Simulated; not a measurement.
The seaborgium ion Sg15+, configuration [Rn] 5f5 (the NIST ground configuration).

All-electron calculation, scalar-relativistic Kohn-Sham, PBEsol, spin-unpolarised, spherical densities, finite nucleus; Fermi nuclear charge, rms radius 5.97 fm (estimated from 0.836 A^(1/3) + 0.57 fm). Program: a radial shooting solver on a logarithmic mesh with Libxc functionals.

Energy parts (hartree):
part                        energy
total                  -40369.7740
kinetic                 51161.1501
electron-nucleus      -104476.0890
Hartree                 13536.0011
exchange-correlation     -590.8362

Orbitals (lengths in bohr, moments of r in powers of bohr; r(max) is where P^2 peaks; r(90%) holds 90 % of the orbital's charge):
| orbital | occ. | eigenvalue (hartree) | r(max) | <r> | <r^4> | r(90%) |
|---|---|---|---|---|---|---|
| 1s | 2 | -6099.520 | 0.006079 | 0.01087 | 8.806e-08 | 0.0205 |
| 2s | 2 | -1218.842 | 0.03815 | 0.04560 | 0.00001113 | 0.0719 |
| 2p | 6 | -952.9361 | 0.03433 | 0.04466 | 0.00001217 | 0.0734 |
| 3s | 2 | -330.4282 | 0.1094 | 0.1184 | 0.0003929 | 0.174 |
| 3p | 6 | -258.8208 | 0.1161 | 0.1263 | 0.0005379 | 0.189 |
| 3d | 10 | -210.0399 | 0.09578 | 0.1159 | 0.0004268 | 0.179 |
| 4s | 2 | -99.88519 | 0.2423 | 0.2529 | 0.007418 | 0.361 |
| 4p | 6 | -76.61003 | 0.2666 | 0.2793 | 0.01132 | 0.402 |
| 4d | 10 | -58.01179 | 0.2689 | 0.2881 | 0.01375 | 0.424 |
| 4f | 14 | -40.00070 | 0.2276 | 0.2751 | 0.01294 | 0.419 |
| 5s | 2 | -33.03832 | 0.4853 | 0.5009 | 0.1083 | 0.703 |
| 5p | 6 | -25.25151 | 0.5469 | 0.5681 | 0.1821 | 0.802 |
| 5d | 10 | -18.45136 | 0.5994 | 0.6340 | 0.2950 | 0.908 |
| 5f | 5 | -11.97630 | 0.6599 | 0.7299 | 0.5668 | 1.08 |
| 6s | 2 | -13.33746 | 0.9346 | 0.9592 | 1.399 | 1.33 |
| 6p | 6 | -10.76372 | 1.076 | 1.104 | 2.455 | 1.53 |

The highest occupied level is 6p at -292.90 eV. For comparison, the ionisation energy in NIST's Atomic Spectra Database is 339 eV (theoretical). In exact Kohn-Sham theory the highest level is minus the ionisation energy, but local and semilocal functionals leave it too shallow, through self-interaction and a potential that decays too fast; potentials with the right tail come closer. The electron density at the nucleus is 2.338e+07 e/bohr^3 (large components only). The density falls to 0.001 e/bohr^3 at r = 2.27 bohr. Summed over all electrons, <r^2> = 23.62 bohr^2, which gives a Langevin (diamagnetic) susceptibility term of -18.7 x 10^-6 cm^3/mol.

Beside tabulated values, note that spin-unpolarised runs miss the spin-polarisation part of the exchange energy of open shells, and scalar-relativistic runs lack spin-orbit coupling.

Timing: the run behind this took 0.16 s on one thread (processor not recorded).
